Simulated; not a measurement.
PBE against B3LYP (VWN5) for [W(O)F3]+, multiplicity 1. Each level is taken at its own relaxed geometries (where no basis is named, def2-TZVP with def2 ECPs; DFT functionals carry a dispersion term only where D3 is named).

The structure compared is the lowest at B3LYP (VWN5) among those that both levels reach and that pass the checks made (modes over 15 cm⁻¹, clear bonding, no singlet with degenerate open orbitals and, where defined, T1 under 0.022 for singlets or 0.03 for open shells and <S²> within 0.1 of the pure value). Its geometry at B3LYP (VWN5):

```xyz
5

W     -0.0169    -0.0094     0.0197
O      1.0003     0.5604    -1.1656
F      1.0171    -0.9146     1.1847
F     -1.2132    -1.0738    -0.8057
F     -0.7872     1.4376     0.7671
```
Charge +1, spin multiplicity 1.

```
quantity                                 PBE  B3LYP (VWN5)  PBE − B3LYP (VWN5)
-------------------------------------  -----  ------------  ------------------
mean F–W bond (Å)                      1.809         1.802              +0.007
mean O–W bond (Å)                      1.675         1.663              +0.013
highest mode (cm⁻¹)                     1073          1117                 -43
harmonic zero-point energy (kcal/mol)   6.50          6.69               -0.19
```

The ab initio and DFT runs are restricted. Only some starts were tried; other isomers or loose complexes may lie lower. Modes are matched by rank, not by symmetry. 

B3LYP (VWN5) is itself an approximate functional, so these are differences between two approximations. Differences are taken before rounding.
Like structures have the same bonds, angles within 12° and torsions within 30°; open shells and d-metal species must also agree within 0.045 Å and 12 % in the top mode, and such a diatomic may not be both longer by over 0.015 Å and stiffer by over 3 % at one level, to screen out the grossest mismatches of electronic state.
Spin–orbit coupling is left out, which matters for heavy atoms.
Bonds are judged by distance (1.2 times the sum of covalent radii, 1.32 for bridging hydrogen, 1.5 where pieces are held stiffly; atoms across a flat four-ring of two O, N, S or halogen bridges, and doubly bridged s-block atoms, are not joined).
